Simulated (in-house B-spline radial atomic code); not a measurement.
# Bk3+: [Xe] 4f14 5d10 (5f5/2)2 (5f7/2)6 6s2 (6p1/2)2 (6p3/2)3 (6g9/2)1 (an excited or competing configuration)

Computed with a B-spline radial code for spherical atoms: Dirac-Hartree-Fock, average of the jj configuration, Fermi nucleus of rms radius 5.81532 fm.

Effective charges: Z_r = [3n² - l(l+1)]/(2<r>) from the radius, Z_e = n√(-2ε) from the energy, and Slater's rules. Values are occupation-weighted means over j. An effective charge above Z reflects the relativistic contraction of the inner shells.

```json
{"shell": "1s", "electrons": "2", "ε (eV)": "-132600", "<r> (bohr)": "0.0126", "Z_r": "119.03", "Z_e": "98.72", "Slater": "96.70"}
{"shell": "2s", "electrons": "2", "ε (eV)": "-25507", "<r> (bohr)": "0.05201", "Z_r": "115.37", "Z_e": "86.60", "Slater": "92.85"}
{"shell": "2p", "electrons": "6", "ε (eV)": "-21284", "<r> (bohr)": "0.0491", "Z_r": "101.84", "Z_e": "79.10", "Slater": "92.85"}
{"shell": "3s", "electrons": "2", "ε (eV)": "-6667", "<r> (bohr)": "0.1356", "Z_r": "99.52", "Z_e": "66.41", "Slater": "85.75"}
{"shell": "3p", "electrons": "6", "ε (eV)": "-5475.5", "<r> (bohr)": "0.1401", "Z_r": "89.22", "Z_e": "60.18", "Slater": "85.75"}
{"shell": "3d", "electrons": "10", "ε (eV)": "-4314.5", "<r> (bohr)": "0.1296", "Z_r": "81.03", "Z_e": "53.42", "Slater": "75.85"}
{"shell": "4s", "electrons": "2", "ε (eV)": "-1827.8", "<r> (bohr)": "0.2934", "Z_r": "81.79", "Z_e": "46.36", "Slater": "69.25"}
{"shell": "4p", "electrons": "6", "ε (eV)": "-1427.8", "<r> (bohr)": "0.3154", "Z_r": "72.93", "Z_e": "40.98", "Slater": "69.25"}
{"shell": "4d", "electrons": "10", "ε (eV)": "-990.7", "<r> (bohr)": "0.3289", "Z_r": "63.85", "Z_e": "34.13", "Slater": "57.85"}
{"shell": "4f", "electrons": "14", "ε (eV)": "-568.47", "<r> (bohr)": "0.3213", "Z_r": "56.01", "Z_e": "25.86", "Slater": "46.45"}
{"shell": "5s", "electrons": "2", "ε (eV)": "-461.47", "<r> (bohr)": "0.6058", "Z_r": "61.90", "Z_e": "29.12", "Slater": "39.35"}
{"shell": "5p", "electrons": "6", "ε (eV)": "-330.57", "<r> (bohr)": "0.6779", "Z_r": "53.84", "Z_e": "24.65", "Slater": "39.35"}
{"shell": "5d", "electrons": "10", "ε (eV)": "-179.76", "<r> (bohr)": "0.7919", "Z_r": "43.57", "Z_e": "18.17", "Slater": "25.85"}
{"shell": "6s", "electrons": "2", "ε (eV)": "-102.67", "<r> (bohr)": "1.322", "Z_r": "40.83", "Z_e": "16.48", "Slater": "12.80"}
{"shell": "6p", "electrons": "5", "ε (eV)": "-68.569", "<r> (bohr)": "1.569", "Z_r": "33.77", "Z_e": "13.47", "Slater": "12.80"}
{"shell": "5f", "electrons": "8", "ε (eV)": "-49.34", "<r> (bohr)": "1.126", "Z_r": "27.97", "Z_e": "9.52", "Slater": "16.55"}
{"shell": "6g", "electrons": "1", "ε (eV)": "-6.0762", "<r> (bohr)": "10.89", "Z_r": "4.04", "Z_e": "4.01", "Slater": "-"}
```

The least bound orbital is 6g9/2 at -6.076 eV, and it is also the most diffuse (<r> = 10.89 bohr).

For the 1s electron the small component carries 14.4 % of the norm, the zero-frequency Breit interaction raises the level by 616.2 eV, self-energy by 435.9 eV, and vacuum polarisation lowers it by 117.9 eV.

Cost: the calculation behind this took 2.3 s of wall time on one thread (processor not recorded).
